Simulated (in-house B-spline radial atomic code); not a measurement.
**The nobelium ion No⁸⁺: [Xe] 4f14 (5d3/2)3 (5d5/2)6 5f9 6s2 6p6 (with a hole in an inner shell)**

All numbers are computed (Dirac-Hartree-Fock, average of the jj configuration; Fermi nucleus of rms radius 5.89892 fm) with a radial B-spline atomic code at the basis-set limit, not measured.

Effective charges: Z_r = [3n² - l(l+1)]/(2<r>) from the radius, Z_e = n√(-2ε) from the energy, and Slater's rules. Values are occupation-weighted means over j. An effective charge above Z reflects the relativistic contraction of the inner shells.

```tsv
shell	electrons	ε (eV)	<r> (bohr)	Z_r	Z_e	Slater
1s	2	-150540	0.01162	129.09	105.19	101.70
2s	2	-29614	0.04783	125.45	93.31	97.85
2p	6	-24320	0.04588	108.99	84.56	97.85
3s	2	-7915.3	0.1252	107.80	72.36	90.75
3p	6	-6439.1	0.1308	95.60	65.26	90.75
3d	10	-5066.4	0.1217	86.27	57.89	80.85
4s	2	-2287.2	0.2698	88.95	51.86	74.25
4p	6	-1792.8	0.2921	78.75	45.92	74.25
4d	10	-1278.2	0.3048	68.89	38.77	62.85
4f	14	-806.89	0.2942	61.18	30.80	51.45
5s	2	-655.23	0.5468	68.58	34.70	44.35
5p	6	-489.21	0.6121	59.63	29.98	44.35
5d	9	-306.06	0.7052	48.92	23.71	31.20
6s	2	-199.25	1.127	47.92	22.96	17.45
6p	6	-148.11	1.311	40.41	19.80	17.45
5f	9	-146.15	0.8751	35.99	16.39	22.20
```

The least bound orbital is 6p3/2 at -139.5 eV, and it is also the most diffuse (<r> = 1.367 bohr). The part-filled 5d shell lies below the filled 6p shell in orbital energy.

For the 1s electron the small component carries 16.3 % of the norm, the zero-frequency Breit interaction raises the level by 739.4 eV, self-energy by 541.2 eV, and vacuum polarisation lowers it by 159.3 eV.

The calculation behind this took 1.4 s on one thread (processor not recorded).
